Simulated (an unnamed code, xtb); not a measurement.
## Relative energy of two structures of C3H8MgSn

We compare X, a singlet given by its coordinates, with Y, a singlet given by its coordinates. Both are isolated molecules in the gas phase, relaxed with PBE0-D3(BJ)/def2-SVP.

X (Å):

```yaml
atoms:
  - { symbol: C, position_ang: [0.3816, 2.6769, -0.5269] }
  - { symbol: C, position_ang: [0.1886, 1.5392, 0.4217] }
  - { symbol: C, position_ang: [-0.8148, 1.3977, 1.3153] }
  - { symbol: Mg, position_ang: [-1.4906, -0.7048, 0.3592] }
  - { symbol: Sn, position_ang: [-0.9130, -0.1052, 3.0340] }
  - { symbol: H, position_ang: [-0.4231, 3.4208, -0.4412] }
  - { symbol: H, position_ang: [0.4215, 2.3190, -1.5688] }
  - { symbol: H, position_ang: [1.3446, 3.1786, -0.3327] }
  - { symbol: H, position_ang: [0.9709, 0.7619, 0.3735] }
  - { symbol: H, position_ang: [-1.8767, -1.2430, -1.2083] }
  - { symbol: H, position_ang: [-1.5505, 2.2182, 1.3366] }
  - { symbol: H, position_ang: [-2.4548, -0.7231, 2.1591] }
  - { symbol: H, position_ang: [-0.1218, -1.2533, 1.7793] }
```

Close contacts (Å): C1–C2 1.49, C2–C3 1.35, C2–Mg4 2.80, C3–Mg4 2.41, C3–Sn5 2.29, Mg4–Sn5 2.80, C1–H6 1.10, C1–H7 1.10, C1–H8 1.10, C2–H9 1.10, C3–H11 1.10, Mg4–H10 1.70, Mg4–H12 2.04, Mg4–H13 2.05, Sn5–H12 1.88, Sn5–H13 1.88.

Y (Å):

```xyz
13

C     0.5110    0.2110   -0.4980
C    -0.6384    0.5619   -1.3836
C    -1.8816    0.9304   -1.0007
Mg   -2.5811   -1.0868    0.0646
Sn   -2.6827    1.5223    1.0647
H     1.3330    0.9311   -0.6482
H     0.2428    0.2203    0.5685
H     0.9223   -0.7802   -0.7525
H    -0.4107    0.5225   -2.4605
H    -4.0161    0.2776    0.6383
H    -1.8658   -0.0451    1.6803
H    -2.5594    1.1883   -1.8288
H    -2.5616   -2.7319   -0.3681
```

Close contacts (Å): C1–C2 1.49, C2–C3 1.35, C3–Mg4 2.39, C3–Sn5 2.29, Mg4–Sn5 2.80, C1–H6 1.10, C1–H7 1.10, C1–H8 1.10, C2–H9 1.10, C3–H12 1.10, Mg4–H10 2.06, Mg4–H11 2.05, Mg4–H13 1.70, Sn5–H10 1.87, Sn5–H11 1.87.

Energies in hartree; the thermal terms are from PBE0-D3(BJ)/def2-SVP harmonic frequencies (ideal gas, rigid rotor, one conformer each, 200 K, 1 atm) and include the zero-point energy:

```
                              X           Y
E, CCSD(T)/def2-SVP  −531.678079  −531.675985
    E, MP2/def2-SVP  −531.591878  −531.589752
  E, MP2/def2-TZVPP  −532.278772  −532.277065
  zero-point energy     0.088719     0.088699
       H(200 K) − E     0.093799     0.093787
       G(200 K) − E     0.068172     0.068081
```

Question: Correct the CCSD(T) difference for the basis set by the MP2 change, then work out ΔE, ΔE₀, ΔH and ΔG for X → Y in kcal/mol (1 Eh = 627.51 kcal/mol) and the equilibrium ratio [Y]/[X].

Answer: 1. Differences Y − X: CCSD(T) +0.002094, MP2 in the small set +0.002126, MP2 in the large set +0.001707 Eh.
2. ΔE = +0.002094 + (+0.001707 − (+0.002126)) = +0.001675 Eh = +1.05 kcal/mol.
3. ΔE₀ = ΔE + ΔZPE = +0.001675 + (−0.000020) Eh = +1.04 kcal/mol.
4. ΔH = ΔE + (−0.000012) Eh = +1.04 kcal/mol.
5. ΔG = ΔE + (−0.000091) Eh = +0.99 kcal/mol, so ΔS = (ΔH − ΔG)/T = +1.0 J/(mol K).
6. kT = 0.6334 mEh, so K = [Y]/[X] = exp(−ΔG/kT) = exp(−2.50) ≈ 0.082.

Structure X is favoured at this temperature. An error of 1 kcal/mol in ΔG would change K by a factor of 12. Mirror images and further conformers aren't counted.

Other levels gave ΔE = +0.7 (PBE0-D3(BJ)/def2-SVP); +2.1 (HF/def2-SVP); +1.3 (MP2/def2-SVP); +1.3 (CCSD(T)/def2-SVP) kcal/mol. The correlated steps freeze 8 core orbitals; the filled d shell of Sn is correlated; the last core shell of Mg is correlated, in a basis made for valence electrons. Atoms past krypton carry core potentials in the def2 sets, without spin–orbit terms. Programs: unnamed code.

Time and hardware: 14 timed runs behind this (inputs of 13 atoms) needed 2.1 s to 13 min of wall time each (median 33 s), on 2 threads of Intel Xeon at 2.5 GHz (Skylake/Cascade Lake). The hosts were shared, so the times are rough. The unnamed code was a development build.
